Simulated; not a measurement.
Polarisability of the americium ion Am3+, [Rn] 5f6, at imaginary frequency. All-electron calculation, scalar-relativistic Kohn-Sham, LB94 model potential, spin-polarised, spherical densities, finite nucleus; open shells are filled with parallel spins first (spin-orbit coupling, left out, can overturn this in heavy ions); Fermi nuclear charge, rms radius 5.9048 fm. Program: a radial shooting solver on a logarithmic mesh with Libxc functionals. Response by self-consistent Sternheimer equations with the Hartree and adiabatic LDA kernel, the relativistic mass of each level held fixed and spin-orbit coupling left out.

| w (hartree) | alpha1(iw) (bohr^3) |
|---|---|
| 0.00266 | 8.894 |
| 0.0143 | 8.889 |
| 0.0360 | 8.863 |
| 0.0697 | 8.782 |
| 0.118 | 8.595 |
| 0.186 | 8.250 |
| 0.280 | 7.730 |
| 0.413 | 7.042 |
| 0.605 | 6.167 |
| 0.892 | 5.048 |
| 1.35 | 3.707 |
| 2.12 | 2.346 |
| 3.59 | 1.224 |
| 6.94 | 0.4756 |
| 17.5 | 0.1088 |

Static values: alpha1 = 8.894 bohr^3 (1.318 angstrom^3; uncoupled 18.96).

The calculation behind this needed 2.2 s of wall time on one thread (processor not recorded).
